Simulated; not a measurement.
The ruthenium ion Ru+, 43 electrons, occupied as [Ar] 3d10 4s1.5 4p6 4d7 5d0.5 (fractional occupations, a model configuration). Calculated with a radial shooting solver on a logarithmic mesh with Libxc functionals: Dirac Kohn-Sham, PBE, spin-unpolarised, spherical densities, point nucleus; open shells fill j = l - 1/2 first.

Normalised radial functions P(r) = r R(r) (large component), r in bohr:

r           4s1/2    5p1/2
0.003409   0.1119   0.0021
0.004658   0.1415   0.0034
0.006363   0.1749   0.0055
0.008693   0.2087   0.0090
0.01197    0.2372   0.0148
0.01636    0.2474   0.0238
0.02234    0.2238   0.0371
0.03052    0.1476   0.0553
0.0417     0.0070   0.0769
0.05697   -0.1835   0.0960
0.07783   -0.3593   0.1004
0.1072    -0.4000   0.0719
0.1464    -0.1876   0.0012
0.2        0.2418  -0.0939
0.2733     0.6027  -0.1541
0.3734     0.4998  -0.1079
0.5101    -0.1535   0.0525
0.6968    -0.9016   0.2203
0.9596    -1.1499   0.2338
1.311     -0.8086   0.0295
1.791     -0.3436  -0.2806
2.447     -0.0848  -0.5210
3.343     -0.0108  -0.5711
4.567     -0.0006  -0.4290
6.239     0.0000  -0.2255
8.592     0.0000  -0.0691
11.74     0.0000  -0.0107
16.04     0.0000  -0.0007
21.91      0.0000  0.0000

4s1/2: eigenvalue -88.553 eV, 3 radial nodes at r = 0.0422, 0.170, 0.480 bohr, <r> = 1.02 bohr, 90 % of the charge inside 1.48 bohr. 5p1/2 (empty): eigenvalue -7.955 eV, 3 radial nodes at r = 0.147, 0.467, 1.35 bohr, <r> = 3.69 bohr, 90 % of the charge inside 5.54 bohr.

The calculation behind this needed 0.2 s of wall time on one thread (processor not recorded).
